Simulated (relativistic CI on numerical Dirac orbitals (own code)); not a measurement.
# No3+: resonant inelastic scattering at the O4,5 edge

Computed with this model: Dirac-Coulomb-Breit CI, KLI orbitals optimised for each configuration, QED by a radiative potential, valence Slater integrals scaled by 0.7, Kramers-Heisenberg scattering through one core-hole configuration in a parametric crystal field; configurations [Rn] 5f13 → [Xe] 4f14 5d9 5f14 6s2 6p6; 300 K; core-hole width 1 eV; summed over polarisations. Incident energies are the highest absorption maxima for each field (at most a few, so the weaker spin-orbit partner edge can be absent), on the computed scale of the free ion. Intensities are in per cent of the strongest line above 0.02 eV; levels within 1 cm⁻¹ are merged; final levels count from the ground level, the first row holds all elastic scattering, lines under 0.4 are left out and each table stops after 24 rows. The scale of the Slater integrals is a model choice and moves the terms in proportion.

Field parameters in Wybourne normalisation. The field is a parameter set, without covalency.

S is read from ⟨S²⟩ = S(S + 1).

D3h, B20 = 0, B40 = -140, B60 = -1520, B66 = 330 cm⁻¹:

```
Final level (eV)  Degeneracy     S  146.8 eV
           0.000           2  0.50     272.9
           0.017           2  0.50      44.6
           0.031           2  0.50     100.0
           0.033           2  0.50      92.8
           2.259           2  0.50       8.6
           2.262           2  0.50       8.1
           2.264           2  0.50       9.1
```

D3h, B20 = -180, B40 = -770, B60 = 670, B66 = 580 cm⁻¹:

```csv
Final level (eV),Degeneracy,S,146.8 eV
0.000,2,0.50,291.8
0.031,2,0.50,89.0
0.033,2,0.50,100.0
0.037,2,0.50,49.5
2.254,2,0.50,8.4
2.264,2,0.50,10.4
2.280,2,0.50,8.2
```

For the first field the strongest loss at the lowest incident energy is the level at 0.03 eV (S = 0.50, against 0.50 in the thermal ground state).
